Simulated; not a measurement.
Th XXV, configuration [Kr] 4d10 4f14 5s2 5p4. Calculated with a radial shooting solver on a logarithmic mesh with Libxc functionals: scalar-relativistic Kohn-Sham, SCAN, spin-polarised, spherical densities, finite nucleus; open shells are filled with parallel spins first (spin-orbit coupling, left out, can overturn this in heavy ions); meta-GGA in the generalised Kohn-Sham scheme; Fermi nuclear charge, rms radius 5.7848 fm.

Normalised radial functions P(r) = r R(r), r in bohr:

| r | 4d down | 4f up | 5s down |
|---|---|---|---|
| 0.0008225 | 0.0000 | 0.0000 | 0.1292 |
| 0.0009424 | 0.0000 | 0.0000 | 0.1413 |
| 0.001071 | 0.0001 | 0.0000 | 0.1535 |
| 0.001227 | 0.0001 | 0.0000 | 0.1672 |
| 0.001395 | 0.0001 | 0.0000 | 0.1807 |
| 0.001598 | 0.0002 | 0.0000 | 0.1956 |
| 0.001816 | 0.0003 | 0.0000 | 0.2101 |
| 0.002064 | 0.0004 | 0.0000 | 0.2248 |
| 0.002365 | 0.0005 | 0.0000 | 0.2403 |
| 0.002688 | 0.0007 | 0.0000 | 0.2545 |
| 0.003079 | 0.0010 | 0.0000 | 0.2687 |
| 0.0035 | 0.0014 | 0.0000 | 0.2807 |
| 0.004009 | 0.0021 | 0.0000 | 0.2913 |
| 0.004557 | 0.0029 | 0.0000 | 0.2983 |
| 0.005221 | 0.0041 | 0.0000 | 0.3017 |
| 0.005934 | 0.0057 | 0.0000 | 0.2999 |
| 0.006744 | 0.0080 | 0.0001 | 0.2921 |
| 0.007726 | 0.0114 | 0.0001 | 0.2759 |
| 0.008781 | 0.0158 | 0.0002 | 0.2519 |
| 0.01006 | 0.0224 | 0.0003 | 0.2158 |
| 0.01143 | 0.0309 | 0.0005 | 0.1708 |
| 0.0131 | 0.0432 | 0.0009 | 0.1108 |
| 0.01489 | 0.0591 | 0.0014 | 0.0431 |
| 0.01706 | 0.0817 | 0.0023 | -0.0397 |
| 0.01939 | 0.1101 | 0.0035 | -0.1250 |
| 0.02204 | 0.1470 | 0.0055 | -0.2134 |
| 0.02525 | 0.1978 | 0.0088 | -0.3041 |
| 0.02869 | 0.2586 | 0.0135 | -0.3783 |
| 0.03287 | 0.3388 | 0.0211 | -0.4344 |
| 0.03736 | 0.4299 | 0.0318 | -0.4551 |
| 0.0428 | 0.5432 | 0.0487 | -0.4317 |
| 0.04865 | 0.6629 | 0.0717 | -0.3592 |
| 0.05574 | 0.7976 | 0.1067 | -0.2261 |
| 0.06335 | 0.9224 | 0.1529 | -0.0533 |
| 0.072 | 1.0308 | 0.2154 | 0.1493 |
| 0.08249 | 1.1077 | 0.3037 | 0.3672 |
| 0.09375 | 1.1218 | 0.4111 | 0.5379 |
| 0.1074 | 1.0499 | 0.5535 | 0.6374 |
| 0.1221 | 0.8823 | 0.7134 | 0.6169 |
| 0.1399 | 0.5874 | 0.9071 | 0.4527 |
| 0.159 | 0.2064 | 1.1037 | 0.1738 |
| 0.1821 | -0.2819 | 1.3151 | -0.2077 |
| 0.207 | -0.7690 | 1.4954 | -0.5648 |
| 0.2352 | -1.2248 | 1.6388 | -0.8280 |
| 0.2695 | -1.6090 | 1.7296 | -0.9126 |
| 0.3063 | -1.8221 | 1.7416 | -0.7593 |
| 0.3509 | -1.8618 | 1.6681 | -0.3585 |
| 0.3989 | -1.7317 | 1.5224 | 0.1691 |
| 0.457 | -1.4583 | 1.3040 | 0.7623 |
| 0.5194 | -1.1341 | 1.0629 | 1.2279 |
| 0.595 | -0.7866 | 0.7978 | 1.4988 |
| 0.6763 | -0.5037 | 0.5639 | 1.5101 |
| 0.7686 | -0.2896 | 0.3677 | 1.3182 |
| 0.8806 | -0.1405 | 0.2112 | 0.9840 |
| 1.001 | -0.0619 | 0.1121 | 0.6486 |
| 1.147 | -0.0219 | 0.0494 | 0.3547 |
| 1.303 | -0.0068 | 0.0197 | 0.1702 |
| 1.493 | -0.0016 | 0.0061 | 0.0642 |
| 1.697 | -0.0003 | 0.0017 | 0.0210 |
| 1.944 | 0.0000 | 0.0003 | 0.0050 |
| 2.21 | 0.0000 | 0.0001 | 0.0010 |

4d down: eigenvalue -1232.2 eV, 1 radial node at r = 0.169 bohr, <r> = 0.366 bohr, 90 % of the charge inside 0.540 bohr. 4f up: eigenvalue -891.00 eV, 0 radial nodes, <r> = 0.360 bohr, 90 % of the charge inside 0.556 bohr. 5s down: eigenvalue -801.64 eV, 4 radial nodes at r = 0.0160, 0.0656, 0.169, 0.384 bohr, <r> = 0.655 bohr, 90 % of the charge inside 0.915 bohr.

The calculation behind this took 0.32 s of wall time on one thread (processor not recorded).
